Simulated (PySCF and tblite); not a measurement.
The numbers below are computed, except where a source is named.
Conformer ensemble of C₈H₁₁F₃, numbered as in [CH2:1]=[C:2]1[CH2:3][CH2:4][CH:5]([C:6]([F:7])([F:8])[F:9])[CH2:10][CH2:11]1

Level: PBE0-D3(BJ)/pcSseg-1//GFN2-xTB, thermal terms from GFN2-xTB, symmetry numbers and mirror pairs counted. Conformers within 3 kcal/mol (GFN2-xTB free energy) were kept, 8 at most. GIAO shieldings: PBE0/pcSseg-1. Shifts are against TMS (¹H), TMS (¹³C), CFCl3 (¹⁹F) at the same level; of two unlike H on one atom, a is the less shielded. (PySCF 2.14, tblite 0.8.)

The 6-ring runs over atoms 2–3–4–5–10–11. Of a mirror pair one member is shown.

```csv
conformer,shape,symmetry,E(GFN2) kcal/mol,E(DFT) kcal/mol,G(298.15 K) kcal/mol,weight %,dipole D
1,6-ring chair (all substituents equatorial),Cs,0.00,0.00,0.00,95.5,2.25
2,6-ring chair (C6 axial),Cs,1.72,1.37,1.81,4.5,2.02
3,"6-ring twist-boat (ring torsions 64, -34, -26, 62, -32, -28°)",C1 (pair),3.24,4.82,4.35,0.1,2.13
```

Weights (%) against temperature:

```json
{"T (K)": "220", "1": "98.2", "2": "1.8", "3": "0.0", "S(mix) cal/mol/K": "0.18"}
{"T (K)": "260", "1": "96.9", "2": "3.1", "3": "0.0", "S(mix) cal/mol/K": "0.28"}
{"T (K)": "298.15", "1": "95.5", "2": "4.5", "3": "0.1", "S(mix) cal/mol/K": "0.37"}
{"T (K)": "340", "1": "93.8", "2": "6.1", "3": "0.2", "S(mix) cal/mol/K": "0.48"}
{"T (K)": "380", "1": "92.1", "2": "7.6", "3": "0.3", "S(mix) cal/mol/K": "0.58"}
```

Averaged shifts at 298.15 K. ¹H: 5.10 (H1, 2H), 2.42 (H3a/H11a, 2H), 2.10 (H4a/H10a, 2H), 2.06 (H3b/H11b, 2H), 1.95 (H5, 1H), 1.47 (H4b/H10b, 2H) ppm. ¹³C: 156.0 (C2), 137.1 (C6), 115.3 (C1), 46.4 (C5), 37.7 (C3/C11), 31.1 (C4/C10) ppm. ¹⁹F: -93.1 (F7/F8/F9) ppm.

Coordinates of conformer 1 (Å):

```xyz
22

C     2.787    0.567   -0.504
C     1.673    0.237    0.126
C     0.788    1.240    0.808
C    -0.629    1.169    0.235
C    -1.170   -0.257    0.359
C    -2.579   -0.330   -0.204
F    -3.111   -1.560   -0.093
F    -2.639   -0.009   -1.505
F    -3.426    0.499    0.429
C    -0.260   -1.244   -0.375
C     1.157   -1.171    0.199
H     3.135    1.585   -0.550
H     3.403   -0.170   -0.993
H     0.751    1.019    1.879
H     1.186    2.247    0.683
H    -0.609    1.454   -0.819
H    -1.283    1.864    0.765
H    -1.245   -0.536    1.417
H    -0.652   -2.258   -0.278
H    -0.235   -0.987   -1.436
H     1.812   -1.847   -0.352
H     1.135   -1.494    1.244
```

Unscaled ¹⁹F shifts at such levels can be off by tens of ppm; differences between conformers or isomers are more reliable. Shifts are unscaled: against experiment ¹³C can be off by 15 ppm or more and ¹H by 0.8 ppm.

Search and properties took 2.6 min on 1 thread of Arm Neoverse V1, on a host shared with other jobs (rough), launched as `OMP_NUM_THREADS=1 python ens_run.py task.json out`.


Conformer gaps in pcSseg-1 on xTB geometries can be 2 kcal/mol off for S=O, P=O and other polar bonds.